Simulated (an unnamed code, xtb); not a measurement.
One start, two levels: C2H9FSi2 (intended: SMILES C[SiH2][C@@H](F)[SiH3]), bond C1-H6 stretched by 0.5 A.

```xyz
14

C      0.4593     1.7459    -1.5121
Si     0.5401     0.0604    -0.7145
C     -0.5928     0.0178     0.7694
F     -1.8918     0.2583     0.3652
Si    -0.4958    -1.6598     1.5826
H      1.4415     1.7828    -2.7862
H      0.7743     2.5166    -0.7791
H     -0.5806     1.9500    -1.8401
H      0.1189    -0.9605    -1.6854
H      1.9207    -0.2089    -0.2860
H     -0.2808     0.7973     1.4943
H      0.8856    -1.9163     2.0168
H     -1.3884    -1.6878     2.7504
H     -0.9103    -2.6957     0.6246
```
Charge 0, spin multiplicity 1.

With GFN2-xTB as run in xtb 6.7.1 the first stationary point (minimum) lies 45.1 kcal/mol below the start; the intended bonds are there; point group C1.

Problem. What does PBE0/def2-TZVP, restricted as run in the unnamed code give from the same start?

Solution. The same connectivity: the first stationary point (minimum) lies 47.0 kcal/mol below the start; the intended bonds are there; point group C1.
Bond lengths (Å): C1–Si2 1.867, C1–H6 1.092, C1–H7 1.092, C1–H8 1.092, Si2–C3 1.898, Si2–H9 1.488, Si2–H10 1.490, C3–F4 1.412, C3–Si5 1.894, C3–H11 1.099, Si5–H12 1.488, Si5–H13 1.486, Si5–H14 1.485; angles (°): Si2–C1–H6 110.8, Si2–C1–H7 111.1, Si2–C1–H8 110.2, H6–C1–H7 108.2, H6–C1–H8 108.2, H7–C1–H8 108.2, C1–Si2–C3 110.8, C1–Si2–H9 110.7, C1–Si2–H10 111.5, C3–Si2–H9 108.7, C3–Si2–H10 106.6, H9–Si2–H10 108.5, Si2–C3–F4 108.6, Si2–C3–Si5 115.5 (the first ones only).  Bonds are judged by distance (1.2 times the sum of covalent radii, 1.32 for bridging hydrogen, 1.5 where pieces are held stiffly; atoms across a flat four-ring of two O, N, S or halogen bridges, and doubly bridged s-block atoms, are not joined).
